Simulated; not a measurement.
Breaking the Si1–H2 bond in H3NSi (SMILES N[SiH]) (multiplicity 1 held, fragments rigid). Energies count from the point at 1.530 Å.
Geometry at that point (charge 0, multiplicity 1):
```tsv
atom	x (Å)	y (Å)	z (Å)
Si	-0.2447	0.3910	0.5100
H	-0.5860	1.4739	-0.5153
N	0.3978	-0.6896	-0.6544
H	0.4631	-0.5284	-1.6484
H	0.7649	-1.5931	-0.3951
```

Restricted levels (R-, RO-) in cc, def2 and unpolarised 6-31G sets keep to the state of the molecule at rest. Active spaces are followed from a long bond inwards. Curves can end on different states.

Frozen-core correlation.

Run with an electronic-structure code (Gaussian basis) for Hartree–Fock, density functionals and correlated methods. Each number belongs to the level named beside it.

R-PBE/cc-pV(T+d)Z gives 95.65 kcal/mol for the energy at R = 4.895 Å.

Where do these levels fall relative to PBE: R-r2SCAN/cc-pV(T+d)Z, R-wB97X-V/cc-pV(T+d)Z, R-MP2/cc-pV(T+d)Z, R-CCSD(T)/cc-pV(T+d)Z, SC-NEVPT2 on CASSCF(2,2)/cc-pV(T+d)Z, FIC-MRCISD+Q on CASSCF(2,2)/cc-pV(T+d)Z.

R-r2SCAN/cc-pV(T+d)Z 7.25; R-wB97X-V/cc-pV(T+d)Z 36.27; R-MP2/cc-pV(T+d)Z 18.69; R-CCSD(T)/cc-pV(T+d)Z -44.70; SC-NEVPT2 on CASSCF(2,2)/cc-pV(T+d)Z -22.13; FIC-MRCISD+Q on CASSCF(2,2)/cc-pV(T+d)Z -17.24 kcal/mol. 3 of 6 lie above PBE; the widest gap is to R-CCSD(T)/cc-pV(T+d)Z. At this length restricted CCSD(T) has broken down and falls well below both multireference levels: its value is a failure of the method on a closed-shell reference, not the bond's true energy.

Doubts at one or more of the structures used: a restricted determinant that unrestricted orbitals would lower (R-PBE/cc-pV(T+d)Z, R-r2SCAN/cc-pV(T+d)Z, R-wB97X-V/cc-pV(T+d)Z, R-MP2/cc-pV(T+d)Z, R-CCSD(T)/cc-pV(T+d)Z); other coupled-cluster roots lie near (R-CCSD(T)/cc-pV(T+d)Z); T1 above 0.05 (R-CCSD(T)/cc-pV(T+d)Z).

The program is a quantum-chemistry and plane-wave code.
